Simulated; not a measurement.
C$_{3}$H$_{6}$Cl (SMILES [CH2]CCCl), doublet, geometry from GFN2-xTB, atoms displaced at random by about 0.1 Å a coordinate.

Here is a job for the program.
Input:
```yaml
crystal:
  periodic: [false, false, false]
  atoms:
    - {symbol: C, position_ang: [0.85935174, -0.57739837, 0.02776472]}
    - {symbol: C, position_ang: [2.31385187, -0.31222181, -0.04966647]}
    - {symbol: C, position_ang: [-0.01208825, 0.61411179, -0.21396315]}
    - {symbol: H, position_ang: [0.91229618, -1.31461230, 0.91556692]}
    - {symbol: H, position_ang: [0.86298839, -1.36312944, -0.88367823]}
    - {symbol: Cl, position_ang: [-1.60985479, -0.05689037, 0.03945315]}
    - {symbol: H, position_ang: [2.84666486, 0.16197414, -0.91865608]}
    - {symbol: H, position_ang: [2.80804994, 0.16882937, 0.98100476]}
    - {symbol: H, position_ang: [0.05468423, 1.37784080, 0.72259590]}
    - {symbol: H, position_ang: [0.23136961, 1.15113125, -0.94557259]}
basis:
  gaussian:
    orbitals: STO-3G
hamiltonian:
  xc: b3lyp
magnetization: {spin_polarized: true, initial_magnetization: 1}
relax: {}
```

Q: What does this run give for the number of basis functions, <S^2>, total energy at the end of the optimisation, Mulliken (on the basis functions themselves) charges in atom order, dipole moment?

A: 
The number of basis functions is 30. The <S^2> comes out as 0.754, the total energy at the end of the optimisation is -571.631288 Ha and the Mulliken (on the basis functions themselves) charges in atom order is C1 -0.14, C2 -0.12, C3 -0.09, H4 0.09, H5 0.09, Cl6 -0.17, H7 0.07, H8 0.07, H9 0.10, H10 0.10. The dipole moment comes out as 2.36 D.
